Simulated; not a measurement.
Neutral moscovium, configuration [Rn] 5f14 6d10 7s2 7p3 (a chosen configuration; the ground configuration is not known).

Method: scalar-relativistic Kohn-Sham, SOGGA, spin-polarised, spherical densities, finite nucleus; open shells are filled with parallel spins first (spin-orbit coupling, left out, can overturn this in heavy ions); Fermi nuclear charge, rms radius 6.1 fm (estimated from 0.836 A^(1/3) + 0.57 fm); computed with a radial shooting solver on a logarithmic mesh with Libxc functionals.

Energy parts (eV):
| part | energy |
|---|---|
| total | -1371848.20 |
| kinetic | 1861312.00 |
| electron-nucleus | -3697023.70 |
| Hartree | 483094.92 |
| exchange-correlation | -19231.42 |

Orbitals (lengths in bohr, moments of r in powers of bohr; <r^-3> diverges for s and p1/2; r(max) is where P^2 peaks; r(90%) holds 90 % of the orbital's charge):
orbital	occ.	eigenvalue (eV)	<r^-3>	r(90%)	r(max)
1s up	1	-206787.8	-	0.0179	0.004879
1s down	1	-206787.7	-	0.0179	0.004879
2s up	1	-42680.22	-	0.0621	0.03247
2s down	1	-42680.21	-	0.0621	0.03247
2p up	3	-31415.13	132400	0.0662	0.03070
2p down	3	-31415.12	132400	0.0662	0.03070
3s up	1	-11519.48	-	0.152	0.09461
3s down	1	-11519.47	-	0.152	0.09461
3p up	3	-8526.393	35250	0.170	0.1042
3p down	3	-8526.381	35250	0.170	0.1042
3d up	5	-6811.020	2963	0.162	0.08664
3d down	5	-6811.010	2963	0.162	0.08664
4s up	1	-3339.665	-	0.313	0.2100
4s down	1	-3339.650	-	0.313	0.2100
4p up	3	-2372.528	10360	0.357	0.2377
4p down	3	-2372.512	10360	0.357	0.2377
4d up	5	-1720.932	823.9	0.377	0.2407
4d down	5	-1720.915	824.0	0.377	0.2407
4f up	7	-1129.769	193.4	0.368	0.2023
4f down	7	-1129.753	193.4	0.368	0.2023
5s up	1	-893.6852	-	0.603	0.4170
5s down	1	-893.6564	-	0.603	0.4170
5p up	3	-569.2337	3025	0.707	0.4818
5p down	3	-569.2062	3025	0.707	0.4818
5d up	5	-329.3073	214.7	0.808	0.5290
5d down	5	-329.2719	214.7	0.808	0.5290
5f up	7	-111.5978	38.19	0.980	0.5769
5f down	7	-111.5498	38.20	0.980	0.5769
6s up	1	-176.2349	-	1.21	0.8168
6s down	1	-176.1595	-	1.21	0.8168
6p up	3	-85.6242	651.4	1.53	0.9939
6p down	3	-85.5575	651.7	1.53	0.9941
6d up	5	-21.6030	29.47	2.19	1.254
6d down	5	-21.2513	30.13	2.15	1.251
7s up	1	-18.7244	-	2.99	1.817
7s down	1	-17.5884	-	2.93	1.795
7p up	3	-4.7559	52.71	4.82	2.662
7p down	0	-2.8871	54.80	4.90	2.615

The highest occupied level is 7p up at -4.756 eV. Summed over all electrons, <r^2> = 94.51 bohr^2, which gives a Langevin (diamagnetic) susceptibility term of -74.9 x 10^-6 cm^3/mol. The electron density at the nucleus is 5.375e+07 e/bohr^3 (large components only).

Timing: the run behind this took 0.44 s of wall time on one thread (processor not recorded).
